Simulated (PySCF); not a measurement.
A ladder for the ionisation energy of Po

Po [Xe] 4f14 5d10 6s2 6p4 (3P) → Po⁺ [Xe] 4f14 5d10 6s2 6p3 (4S). Scalar values calculated with PySCF 2.14 in aug-cc-pwCVTZ-PP with ECP60MDF (ECP; valence: 5s2 5p6 5d10 frozen; valence and next inner shell: nothing frozen). The spin-orbit shift comes from two-component X2C-1e calculations (generalised Hartree-Fock, GHF, and MP2 on its spinors, GMP2) in x2c-QZVPPall-2c: GMP2 gives 8.138 eV without and 8.364 eV with screened spin-orbit coupling, a shift of 0.226 eV (GHF: 0.406 eV). Sums use unrounded values; where a UHF row is shifted, it takes the GHF shift.

| method | scalar (eV) |
| --- | --- |
| UHF | 7.270 |
| LDA | 8.615 |
| PBE | 8.314 |
| PBE0 | 8.292 |
| r2SCAN | 8.260 |
| TPSS | 8.286 |
| PW91 | 8.378 |
| BHandHLYP | 8.325 |
| M06-L | 8.326 |
| MP2 (valence) | 7.922 |
| SCS-MP2 (valence) | 7.985 |
| MP2 (valence and next inner shell) | 8.077 |
| SCS-MP2 (valence and next inner shell) | 8.079 |
| CCSD (valence) | 8.042 |
| CCSD(T) (valence) | 8.076 |

Q: Form a composite estimate from CCSD(T) (valence) and the spin-orbit shift, and compare it with the reference, 8.418 eV (measured; NIST Atomic Spectra Database, ionization energies).

A: 8.076 + (0.226) = 8.301 eV, an error of -0.117 eV.

The errors of the correlated levels include the incompleteness of the basis and the frozen core, so a lower level can come closer by cancellation.

The GHF and GMP2 shifts differ by 0.180 eV: spin-orbit coupling and correlation are not additive here, and the shift is the weak step of the composite.
